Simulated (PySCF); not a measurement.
A GIAO shielding run with PySCF (density fitting, non-relativistic, gas phase) on SMILES C[Si](C)(Cl)[Si](C)(Cl)Cl, C$_{3}$H$_{9}$Cl$_{3}$Si$_{2}$:

```
{"job": {"kind": "nmr", "xc": "LDA", "basis": "pcSseg-1", "pop": false}, "charge": 0, "multiplicity": 1}
C     -1.526793     1.494312    -0.172532
Si    -0.848849    -0.193028     0.260705
C     -1.776793    -1.585796    -0.563536
Cl    -0.944195    -0.438280     2.339399
Si     1.420411    -0.319103    -0.264071
C      2.579169     0.660749     0.809217
Cl     1.575473     0.340983    -2.237587
Cl     1.996276    -2.315224    -0.216306
H     -0.994802     2.286424     0.375227
H     -2.597490     1.562496     0.074626
H     -1.400621     1.674517    -1.251945
H     -1.731580    -1.461630    -1.657343
H     -1.323024    -2.553968    -0.306159
H     -2.832967    -1.593945    -0.253166
H      2.377460     1.737172     0.699380
H      3.627380     0.464726     0.539174
H      2.419839     0.376629     1.860922
```

Hardware: 1 thread of an Arm Neoverse V2, shared host.

(1) How large is the calculation?

(2) How long does it take?

(3) And these other runs on the same molecule and hardware: GIAO shielding at PBE/pcSseg-1; GIAO shielding at PBE0/6-311+G(2d,p); GIAO shielding at PBE0/6-31G; GIAO shielding at PBE0/6-31G*; GIAO shielding at PBE0/STO-3G?

## Answers

(1) 106 electrons, 216 basis functions and 1240 auxiliary functions.

(2) 32 s of wall time, with 13 SCF cycles. Times on a shared host scatter by some tens of per cent.

(3) PBE/pcSseg-1: 216 functions, 39 s; PBE0/6-311+G(2d,p): 310 functions, 63 s; PBE0/6-31G: 110 functions, 14 s; PBE0/6-31G*: 150 functions, 20 s; PBE0/STO-3G: 69 functions, 6.7 s.
